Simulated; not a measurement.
Gas-phase electronic energies from the program, PBE0-D4/def2-TZVP geometries. CBS: MP2 limit from def2 TZ/QZ plus the TZ coupled-cluster correction, frozen cores. This one scheme is used for every species. Functionals use def2-TZVPP. B3LYP here is the variant with VWN-RPA as its local correlation; programs differ in this. Each species was taken in one conformer, which may not be the lowest.

Consider the cleavage of the Si–Si bond: `C=CO[SiH2][SiH3]` + H–F → `C=CO[SiH2]F` + SiH₄.

Question: Is it downhill or uphill in electronic energy at CCSD(T)/CBS, and by how much? (An estimate is asked.)

Answer: The calculation gave: Downhill: ΔE = -1.63 eV.

Question: What do these levels give: B3LYP-D4, B2PLYP, PBE, r2SCAN, MP2/def2-TZVPP, SCS-MP2/def2-QZVPP? (Estimate.)

Answer: The calculation gave: B3LYP-D4 -1.65, B2PLYP -1.75, PBE -1.46, r2SCAN -1.65, MP2/def2-TZVPP -1.71, SCS-MP2/def2-QZVPP -1.77 eV.

Largest T1 diagnostic among the species: 0.013.

In def2-TZVPP, CCSD(T) changes the Hartree–Fock value by +0.32 eV (the triples alone add +0.04 eV) and MP2 changes it by +0.27 eV. The D4 term adds +0.09 eV with B3LYP and +0.05 eV with PBE0; it sums over pairs of atoms, weighted by their polarisabilities, and B3LYP, whose exchange is more repulsive, gets the larger term.

Wall-clock times of runs on species here (2 to 13 atoms): PBE0-D4/def2-TZVPP single point (4 runs), 0.15 to 3.9 s each; CCSD(T)/def2-TZVPP single point (4 runs), 0.25 s to 4 min each. They ran on 2 to 4 threads of Arm Neoverse V1 (where recorded). Some hosts were shared, so the times are rough. The program was a development build.
